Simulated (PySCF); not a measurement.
## How the method changes the constants of AtN

State: ³Σ⁻ (triplet), unpaired electrons π ↑↑. Set-up: At def2-SVPD with ECP60, N def2-SVPD; scalar-relativistic core potentials (PySCF 2.14). De refers to At + N in their high-spin ground configurations, without counterpoise correction. The functionals are run spin-unrestricted. A positive dipole means At(−)N(+).

| Level | Re (Å) | ωe (cm⁻¹) | De (eV) | μ (D) | CPU s a point (SCF and correlation, without the integrals) |
| --- | --- | --- | --- | --- | --- |
| ROHF | 2.152 | 574 | -0.70 | -1.28 | 0.1 |
| ROHF-MP2 | 2.139 | 535 | 0.95 | n/a | 0.2 |
| ROHF-SCS-MP2 | 2.153 | 521 | 0.94 | n/a | n/a |
| ROHF-CCSD | 2.155 | 504 | 1.02 | n/a | n/a |
| ROHF-CCSD(T) | 2.160 | 492 | 1.21 | n/a | 6.9 |
| PBE | 2.109 | 571 | 2.34 | -2.02 | 0.58 |
| TPSS | 2.120 | 560 | 2.11 | -1.87 | 0.72 |
| r²SCAN | 2.115 | 559 | 1.79 | -1.81 | 0.72 |
| r²SCANh | 2.114 | 557 | 1.61 | -1.74 | 0.73 |
| PBE0 | 2.105 | 569 | 1.72 | -1.80 | 0.92 |
| r²SCAN0 | 2.114 | 552 | 1.37 | -1.64 | 0.73 |

Which functional lies closest to ROHF-CCSD(T) in De, which farthest, and by how much do they differ from it?

Closest is r²SCAN0 (-4.6 pm in Re, +12.2 % in ωe, +0.16 eV in De against ROHF-CCSD(T) in the same basis), farthest PBE (-5.1 pm in Re, +16.1 % in ωe, +1.13 eV in De). CCSD(T) converges more slowly with the basis than the functionals do and binds too weakly in this one, so the order can change at the basis-set limit.

What does a quarter of exact exchange do here, going from PBE to PBE0?

PBE0 less PBE: -0.4 pm in Re, -0.4 % in ωe, -0.62 eV in De. Exact exchange removes part of the self-interaction that spreads semilocal densities, and in most molecules shortens and stiffens the bond and lowers De; here ωe goes the other way.

What does second-order correlation do here, going from ROHF to ROHF-MP2?

ROHF-MP2 less ROHF: -1.3 pm in Re, -6.8 % in ωe, +1.65 eV in De. Correlation nearly always deepens the well. The bond shortens, as in weak, metallic or heavy-atom bonds, where dispersion and the correlation of outer-core electrons pull the atoms together.

Correlated steps freeze 5 core orbitals. Correlated levels converge slowly with the basis: in double zeta they bind strong bonds too weakly, by up to about 1 eV, and carry superposition errors of some tenths. Spin–orbit coupling is left out, which matters for elements this heavy, above all for dissociation energies. A negative De means that the minimum lies above the separated atoms at that level. The state is the lowest determinant that a PBE0 search found; another state may lie lower at other levels.

The whole job (state search and all levels along the bond) took about 2.3 min on 1 thread of Intel Xeon 6975P-C (shared host), peak memory 0.7 GiB.
